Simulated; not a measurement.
Correlation energies from several functionals, in hartree. Species: As [Ar] 3d10 4s2 4p3; Be2+ [He]; Og [Rn] 5f14 6d10 7s2 7p6. All-electron calculation, non-relativistic Kohn-Sham, r2SCAN, spin-polarised, spherical densities, point nucleus; meta-GGA in the generalised Kohn-Sham scheme. Program: a radial shooting solver on a logarithmic mesh with Libxc functionals. Every spin shell is full or empty, so the densities are truly spherical. Functionals are evaluated on that one density, not self-consistently.

| functional | As | Be2+ | Og |
|---|---|---|---|
| PW92 | -2.9280 | -0.15029 | -12.885 |
| Wigner | -1.6711 | -0.10426 | -6.4050 |
| Chachiyo | -2.8829 | -0.14705 | -12.760 |
| PBE | -1.5601 | -0.045797 | -7.8600 |
| PBEsol | -1.7862 | -0.058389 | -8.7236 |
| P86 | -1.7743 | -0.048351 | -8.7862 |
| OP (B88) | -1.4968 | -0.065918 | -6.4969 |
| revTPSS | -1.5879 | -0.049295 | -7.9088 |
| B95 | -1.8599 | -0.055849 | -9.8526 |

Timing: 3 timed runs behind this needed 0.06 to 0.33 s of wall time each, on one thread (processor not recorded).
